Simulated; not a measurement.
A set of 12 reactions (ligand exchange), with CCSD(T)/CBS values in kJ/mol:

| reaction | ΔE |
| --- | --- |
| `C=C[SiH2][SiH2]F` + `N[SiH3]` → `C=C[SiH2]N[SiH3]` + `F[SiH3]` | -71.8 |
| `CC(=O)[SiH3]` + `C=C[SiH2]N` → `C=C[SiH2]N[SiH3]` + `CC=O` | -80.0 |
| `[BH2][GeH2][SiH2][SiH3]` + `O[SiH2][GeH3]` → `BO[SiH2][GeH3]` + `[SiH3][SiH2][GeH3]` | -143.1 |
| `C[O][GeH]([Cl])[O][SiH3]` + `[SiH3][NH][AlH][Cl]` → `[SiH3][N]([SiH3])[AlH][Cl]` + `C[O][GeH]([OH])[Cl]` | 45.7 |
| `CO[SiH2]C[SiH3]` + `[NH2][GaH][OH]` → `[NH2][GaH][O][SiH3]` + `CO[SiH2]C` | -99.3 |
| `CC(F)[BH][AlH2]` + `[NH2][AlH2]` → `[AlH2][NH][AlH2]` + `BC(C)F` | -99.9 |
| `Cl[SiH2][NH][GeH2][Cl]` + H₂Se → `Cl[SiH2][SeH]` + `[NH2][GeH2][Cl]` | 10.4 |
| `F[CH2][GeH3]` + `N[SiH](O)F` → `O[SiH](F)[NH][GeH3]` + `CF` | -39.4 |
| `C[SiH](S)[SiH2]Cl` + CH₃OH → `CO[SiH](C)S` + `[SiH3]Cl` | -103.8 |
| `SBBCl` + NH₃ → `NBCl` + `BS` | -148.1 |
| `SBBCl` + `O[SiH3]` → `[SiH3]OBCl` + `BS` | -156.9 |
| `O[SiH2][O][AlH2]` + `O[Si](O)(O)O` → `O[SiH2]O[Si](O)(O)O` + `[OH][AlH2]` | -0.4 |

Program: an electronic-structure code. Geometries: PBE0-D4/def2-TZVP. ΔE: electronic, gas phase. CCSD(T)/CBS adds triple-zeta CCSD(T) − MP2 to the extrapolated MP2 energy (def2 sets, frozen cores). This one scheme is used for every species. DFT in def2-TZVPP. B3LYP here is the variant with VWN-RPA as its local correlation; programs differ in this. For Ga, Ge, Se outer-core shells are correlated without core-valence functions, which leaves a few kJ/mol of doubt a bond. Scalar relativity is left out up to krypton. One conformer a species, not always the lowest. Close contacts that the SMILES don't draw, and that count in the energies: Al···F 2.07 Å in `CC(F)[BH][AlH2]`.

**Question.** Give the mean, mean absolute and largest difference (level minus CCSD(T)/CBS, kJ/mol) for: r2SCAN-D4, PBE0-D4, B3LYP-D4, ωB97X-V, B2PLYP, r2SCAN, PBE0, B3LYP, MP2/def2-TZVPP, MP2/def2-QZVPP, SCS-MP2/def2-QZVPP, HF/CBS(def2), MP2/CBS(def2), CCSD/CBS(def2). (Best estimate.)

**Answer.** Computed: 
```
             level   mean  mean absolute  largest
         r2SCAN-D4    1.6            3.5      9.7
           PBE0-D4    4.6            6.6     16.8
          B3LYP-D4   -0.6            3.2     -8.4
           ωB97X-V    0.2            1.8     -5.8
            B2PLYP   -2.7            4.3     -8.6
            r2SCAN    1.6            3.8     10.3
              PBE0    4.6            7.0     17.8
             B3LYP   -0.4            5.4     -8.6
    MP2/def2-TZVPP   -4.8            5.3    -12.2
    MP2/def2-QZVPP   -4.3            4.4    -10.7
SCS-MP2/def2-QZVPP   -5.2            6.4    -12.4
      HF/CBS(def2)  -10.7           16.6    -27.2
     MP2/CBS(def2)   -3.6            3.7     -9.5
    CCSD/CBS(def2)   -0.9            1.7     -3.2
```

The largest T1 diagnostic in the set is 0.015, for `CC(=O)[SiH3]` (customary mark 0.02).

CCSD(T)/CBS is a level of theory with its own doubt, and the functionals carry their triple-zeta basis error, so these figures describe this set and don't rank the functionals.

Wall times of runs on species here (3 to 15 atoms): PBE0-D4/def2-TZVPP single point (45 runs), 0.46 to 9.5 s each on 2 to 4 threads, plus one NVIDIA H100 GPU for 6 of the runs; r2SCAN-D4/def2-TZVPP single point (45 runs), 1.2 to 12 s each on 2 to 4 threads, plus one NVIDIA H100 GPU for 6 of the runs; wB97X-V/def2-TZVPP single point (45 runs), 1.3 to 18 s each on 2 to 4 threads, plus one NVIDIA H100 GPU for 6 of the runs; MP2/def2-QZVPP single point (31 runs), 3.8 to 51 s each on 2 to 4 threads, plus one NVIDIA H100 GPU for 7 of the runs; CCSD(T)/def2-TZVPP single point (45 runs), 1.4 s to 11 min each on 2 to 4 threads, plus one NVIDIA H100 GPU for 10 of the runs; PBE0-D4/def2-TZVP vibrational analysis (37 runs), 4.5 s to 5.3 min each on 2 to 4 threads, plus one NVIDIA H100 GPU for 2 of the runs. They ran on various AMD EPYC, Arm Neoverse and Intel Xeon processors (where recorded). Some hosts and some GPUs were shared, and the program was a development build.
